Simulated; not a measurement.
Species: Re2+. Configuration: [Xe] 4f14 5d4 5f1 (not the ground configuration). Method: scalar-relativistic Kohn-Sham, exchange-only B88, spin-polarised, spherical densities, finite nucleus; open shells are filled with parallel spins first (spin-orbit coupling, left out, can overturn this in heavy ions); Fermi nuclear charge, rms radius 5.3698 fm; computed with a radial shooting solver on a logarithmic mesh with Libxc functionals.

Local quantities along the radius. ELF = 1/(1 + alpha^2) is the electron localisation function; alpha = (tau - tau_W)/tau_unif compares the Pauli kinetic energy density with that of the uniform gas (summed over spins); r v_xc is r times the local exchange-correlation potential of spin up (hartree bohr); -r V(r) is the screened charge that the Kohn-Sham potential of spin up presents (atomic units). tau is taken from the large components.

r (bohr)	ELF	alpha	r v_xc	-r V(r)
0.001506	0.999	0.02578	-0.1647	74.34
0.002074	0.999	0.02944	-0.1968	74.07
0.002857	0.999	0.03564	-0.2379	73.70
0.003934	0.998	0.04653	-0.2877	73.19
0.005461	0.995	0.06771	-0.3464	72.48
0.007521	0.988	0.1109	-0.4068	71.56
0.01036	0.957	0.2113	-0.4630	70.34
0.01426	0.822	0.4659	-0.5061	68.76
0.0198	0.481	1.039	-0.5349	66.66
0.02727	0.334	1.413	-0.5749	64.06
0.03755	0.539	0.9240	-0.7043	60.87
0.05171	0.738	0.5955	-0.8481	56.97
0.07178	0.603	0.8109	-0.9007	52.16
0.09886	0.345	1.379	-0.9094	46.71
0.1361	0.594	0.8262	-1.110	40.71
0.1875	0.697	0.6591	-1.206	34.24
0.2603	0.286	1.579	-1.075	27.40
0.3584	0.555	0.8949	-1.299	20.93
0.4936	0.698	0.6578	-1.406	15.01
0.6797	0.409	1.202	-1.202	10.43
0.9436	0.430	1.152	-1.129	7.216
1.299	0.637	0.7555	-1.135	5.194
1.789	0.460	1.083	-0.9750	3.976
2.464	0.155	2.335	-0.7416	3.279
3.421	0.018	7.284	-0.5561	2.853
4.711	0.018	7.393	-0.5694	2.704
6.488	0.016	7.755	-0.5295	2.566
8.934	0.004	16.31	-0.3780	2.382
12.4	0.000	87.74	-0.2397	2.240

On this mesh the ELF has minima near r = 0.027, 0.099, 0.26, 0.80 bohr, which separate the shells, and maxima near 0.052 (0.74), 0.16 (0.71), 0.42 (0.70), 1.3 (0.64).

Time and hardware: the calculation behind this needed 0.41 s (wall time) on one thread (processor not recorded).
